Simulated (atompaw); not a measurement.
Ranking PAW (atompaw) potentials for curium

All share these settings but for the change named:

atompaw 4.2.0.5 input, output lines left out:

```
Cm 96
LDA-PW scalarrelativistic loggrid 2001 logderivrange -6 5 276
7 7 6 5 0 0
7 1 0
6 2 1
5 3 7
0 0 0
c
c
c
c
c
v
v
c
c
c
c
v
v
c
c
c
v
c
c
2
3.00 3.00 2.20 2.05
n
n
y
4.95
n
custom polynom vanderbiltortho sinc
bessel
1.65
3.00
2.90
3.00
3.00
3.00
```

Cutoff: the first of the cutoffs (Ry, on a coarse ladder) from which the occupation-weighted sum of valence levels, in a spherical-Bessel basis at the reference potential, stays within 10 and 1 mRy of its value at 400 Ry; the density cutoff is not measured.

The base gives 21 Ry.

Of 12 variants that were run, those that failed, showed a ghost or another fault, or gave nearly equal values are left out.

A variant can come out equal or close to the base.

**Question.** Rank these variants from softest to hardest (loose cutoff).
A. reference 6s2 6p6 6d1 7s1.5 7p0.5
B. augmentation sinc compensation charge, radius 3.00 bohr; PAW radius 3.00 bohr; waves and projectors: custom rrkj gramschmidtortho
C. all radii scaled by about 1.18 (s 1.94, p 3.42, d 3.54 bohr); local potential bessel scheme, radius 2.60 bohr; augmentation sinc compensation charge, radius 3.54 bohr; PAW radius 3.54 bohr; waves and projectors: custom polynom vanderbiltortho; core correction smooth core density matched at 2.42 bohr
D. core [Xe] 4f14 5d10, valence charge 18; reference 5f7 6s2 6p6 6d2 7s1 7p0; waves now 6s (bound): rc 2.10 bohr; 7s (bound): rc 1.75 bohr; 6p (bound): rc 2.40 bohr; 7p (bound): rc 3.00 bohr; 6d (bound): rc 3.00 bohr; 6d channel at 2.65 Ry: rc 3.00 bohr; 5f (bound): rc 1.65 bohr; 5f channel at 0.6 Ry: rc 1.65 bohr; local potential bessel scheme, radius 2.00 bohr; core correction smooth core density matched at 2.80 bohr; augmentation sinc compensation charge, radius 2.50 bohr; PAW radius 3.00 bohr; waves and projectors: custom polynom vanderbiltortho

**Answer.** C (12 Ry), B (15 Ry), A (21 Ry), D (70 Ry).

Run times: 5 timed runs behind this took 14 to 16 s of wall time each (median 15 s), on one thread (processor not recorded).
